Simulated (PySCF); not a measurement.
C (SMILES [C-]), charge -1, quartet (in this run its highest filled SCF level lies above zero, so its values depend strongly on the basis, on diffuse functions most of all); PBE0/6-31G, TDA run with PySCF.

A correct input:

Here is a job for PySCF.
```python
from pyscf import gto, scf, dft, tdscf

mol = gto.Mole()
mol.atom = '''
    C     0.000000    0.000000    0.000000
'''
mol.basis = '6-31g'
mol.charge = -1
mol.spin = 3
mol.verbose = 4
mol.build()

mf = dft.UKS(mol)
mf.xc = 'pbe0'
mf.kernel()
td = mf.TDA()
td.nstates = 5
td.kernel()
td.analyze()
```

It converges to -37.79650 Eh.

Edit:
```diff
 td.nstates = 5
+td.analyze()
 td.kernel()
-td.analyze()
```

Task: What happens when this is run?

Result: td.analyze() was called ahead of td.kernel(). The run stops with an error: `TypeError: unsupported operand type(s) for *: 'NoneType' and 'float'`.

Edit:
```diff
 mf.xc = 'pbe0'
+mf.max_cycle = 2
 mf.kernel()
```

Task: What happens when this is run?

Result: The response ran on an unconverged SCF. The run doesn't converge: `WARN: Ground state SCF is not converged`.

Edit:
```diff
 td.nstates = 5
+td.max_cycle = 1
 td.kernel()
```

Task: What happens when this is run?

Result: td.max_cycle is too small. The run doesn't converge: `TD-SCF states [0, 1, 2] not converged.`.

Edit:
```diff
 '''
-mol.basis = '6-31g'
+mol.basis = 'sto-3g'
 mol.charge = -1
```

Task: What happens when this is run?

Result: A minimal basis was used for excited states. The run ends without an error and gives excitation energies of 10.31, 10.31, 10.31, 260.64, 260.64 eV, where the correct input gives 8.51, 8.51, 8.51, 17.21, 17.21 eV.
